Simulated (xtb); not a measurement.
xtb input (GFN1-xTB):

```bash
xtb mol.xyz --gfn 1 --opt tight --chrg 0 --uhf 1
```
mol.xyz:
```
3

Ga     0.84161737     0.39348325     0.27558982
I     -0.57027994     1.57854338    -1.50881812
I      0.07801318    -1.80869395     1.34762407
```

Output:

```
-----------------------------------------------------------
     |                   =====================                   |
     |                           x T B                           |
     |                   =====================                   |
     |                         S. Grimme                         |
     |          Mulliken Center for Theoretical Chemistry        |
     |                    University of Bonn                     |
      -----------------------------------------------------------

   xtb is free software: you can redistribute it and/or modify it under
   the terms of the GNU Lesser General Public License as published by
   the Free Software Foundation, either version 3 of the License, or
   (at your option) any later version.

   xtb is distributed in the hope that it will be useful,
   but WITHOUT ANY WARRANTY; without even the implied warranty of
   MERCHANTABILITY or FITNESS FOR A PARTICULAR PURPOSE.  See the
   GNU Lesser General Public License for more details.

   Cite this work as:
   * C. Bannwarth, E. Caldeweyher, S. Ehlert, A. Hansen, P. Pracht,
     J. Seibert, S. Spicher, S. Grimme, WIREs Comput. Mol. Sci., 2020, 11,
     e01493. DOI: 10.1002/wcms.1493

   for GFN2-xTB:
   * C. Bannwarth, S. Ehlert and S. Grimme., J. Chem. Theory Comput., 2019,
     15, 1652-1671. DOI: 10.1021/acs.jctc.8b01176
   for GFN1-xTB:
   * S. Grimme, C. Bannwarth, P. Shushkov, J. Chem. Theory Comput., 2017,
     13, 1989-2009. DOI: 10.1021/acs.jctc.7b00118
   for GFN0-xTB:
   * P. Pracht, E. Caldeweyher, S. Ehlert, S. Grimme, ChemRxiv, 2019, preprint.
     DOI: 10.26434/chemrxiv.8326202.v1
   for GFN-FF:
   * S. Spicher and S. Grimme, Angew. Chem. Int. Ed., 2020, 59, 15665-15673.
     DOI: 10.1002/anie.202004239

   for ALPB and GBSA implicit solvation:
   * S. Ehlert, M. Stahn, S. Spicher, S. Grimme, J. Chem. Theory Comput.,
     2021, 17, 4250-4261. DOI: 10.1021/acs.jctc.1c00471

   for ddCOSMO and CPCM-X implicit solvation:
   * M. Stahn, S. Ehlert, S. Grimme, J. Phys. Chem. A,
     2023, XX, XXXX-XXXX. DOI: 10.1021/acs.jpca.3c04382

   for DFT-D4:
   * E. Caldeweyher, C. Bannwarth and S. Grimme, J. Chem. Phys., 2017,
     147, 034112. DOI: 10.1063/1.4993215
   * E. Caldeweyher, S. Ehlert, A. Hansen, H. Neugebauer, S. Spicher,
     C. Bannwarth and S. Grimme, J. Chem. Phys., 2019, 150, 154122.
     DOI: 10.1063/1.5090222
   * E. Caldeweyher, J.-M. Mewes, S. Ehlert and S. Grimme, Phys. Chem. Chem. Phys.
     2020, 22, 8499-8512. DOI: 10.1039/D0CP00502A

   for sTDA-xTB:
   * S. Grimme and C. Bannwarth, J. Chem. Phys., 2016, 145, 054103.
     DOI: 10.1063/1.4959605

   in the mass-spec context:
   * V. Asgeirsson, C. Bauer and S. Grimme, Chem. Sci., 2017, 8, 4879.
[...]
        14                         -0.0785028              -2.1362
       ...                                ...                  ...
        27                          0.6062593              16.4972
      -------------------------------------------------------------
                  HL-Gap            0.1680844 Eh            4.5738 eV
             Fermi-level           -0.3153591 Eh           -8.5814 eV

 SCC (total)                   0 d,  0 h,  0 min,  0.006 sec
 SCC setup                      ...        0 min,  0.000 sec (  1.080%)
 Dispersion                     ...        0 min,  0.000 sec (  0.354%)
 classical contributions        ...        0 min,  0.000 sec (  0.101%)
 integral evaluation            ...        0 min,  0.002 sec ( 35.113%)
 iterations                     ...        0 min,  0.001 sec ( 13.174%)
 molecular gradient             ...        0 min,  0.003 sec ( 46.660%)
 printout                       ...        0 min,  0.000 sec (  3.289%)

         :::::::::::::::::::::::::::::::::::::::::::::::::::::
         ::                     SUMMARY                     ::
         :::::::::::::::::::::::::::::::::::::::::::::::::::::
         :: total energy              -9.316430998606 Eh    ::
         :: gradient norm              0.000044320916 Eh/a0 ::
         :: HOMO-LUMO gap              4.573808229525 eV    ::
         ::.................................................::
         :: SCC energy                -9.327398569390 Eh    ::
         :: -> electrostatic           0.000790537565 Eh    ::
         :: repulsion energy           0.012259521222 Eh    ::
         :: dispersion energy         -0.001291950437 Eh    ::
         :: halogen bond corr.         0.000000000000 Eh    ::
         :: add. restraining           0.000000000000 Eh    ::
         :: total charge              -0.000000000000 e     ::
         :::::::::::::::::::::::::::::::::::::::::::::::::::::

           -------------------------------------------------
          |                Property Printout                |
           -------------------------------------------------

    * Orbital Energies and Occupations

         #    Occupation            Energy/Eh            Energy/eV
      -------------------------------------------------------------
         1        2.0000           -0.8633865             -23.4939
         2        2.0000           -0.8629933             -23.4832
         3        2.0000           -0.5194820             -14.1358
         4        2.0000           -0.4385617             -11.9339
         5        2.0000           -0.4275705             -11.6348
         6        2.0000           -0.4219152             -11.4809
         7        2.0000           -0.4184629             -11.3870
         8        2.0000           -0.4064531             -11.0602
         9        1.0000           -0.3410226              -9.2797 (HOMO)
        10                         -0.1729382              -4.7059 (LUMO)
        11                         -0.1222469              -3.3265
        12                         -0.0912375              -2.4827
        13                         -0.0786940              -2.1414
        14                         -0.0785028              -2.1362
        15                         -0.0647664              -1.7624
        16                         -0.0570916              -1.5535
        17                         -0.0526747              -1.4334
        18                         -0.0444950              -1.2108
        19                         -0.0237251              -0.6456
        20                         -0.0143815              -0.3913
       ...                                ...                  ...
        27                          0.6062593              16.4972
      -------------------------------------------------------------
                  HL-Gap            0.1680844 Eh            4.5738 eV
             Fermi-level           -0.3153591 Eh           -8.5814 eV

  Mulliken/CM5 charges         n(s)   n(p)   n(d)
     1Ga    0.10181  0.04719   1.594  0.800  0.504
     2I    -0.05091 -0.02360   1.992  5.043  0.016
     3I    -0.05090 -0.02359   1.992  5.043  0.016

Wiberg/Mayer (AO) data.
largest (>0.10) Wiberg bond orders for each atom

 ---------------------------------------------------------------------------
     #   Z sym  total        # sym  WBO       # sym  WBO       # sym  WBO
 ---------------------------------------------------------------------------
     1  31 Ga   2.656 --     3 I    1.328     2 I    1.328
     2  53 I    1.473 --     1 Ga   1.328     3 I    0.145
     3  53 I    1.473 --     1 Ga   1.328     2 I    0.145
 ---------------------------------------------------------------------------

Topologies differ in total number of bonds
Writing topology from bond orders to xtbtopo.mol

 dipole moment from electron density (au)
     X       Y       Z
   1.2017   0.5618   0.3935  total (Debye):    3.517
Note: The following floating-point exceptions are signalling: IEEE_DENORMAL
normal termination of xtb

           -------------------------------------------------
          |                Geometry Summary                 |
           -------------------------------------------------

      molecular mass/u    :      323.5320099
   center of mass at/Å    :       -0.0232710      -0.0108774      -0.0076220
  moments of inertia/u·Å² :        0.1019711E+03   0.1265180E+04   0.1367151E+04
rotational constants/cm⁻¹ :        0.1653177E+00   0.1332430E-01   0.1233048E-01

optimized geometry written to: xtbopt.xyz

           -------------------------------------------------
          | TOTAL ENERGY               -9.316430998606 Eh   |
          | GRADIENT NORM               0.000044320916 Eh/α |
          | HOMO-LUMO GAP               4.573808229525 eV   |
           -------------------------------------------------

------------------------------------------------------------------------
------------------------------------------------------------------------
 total:
 SCF:
 ANC optimizer:
```
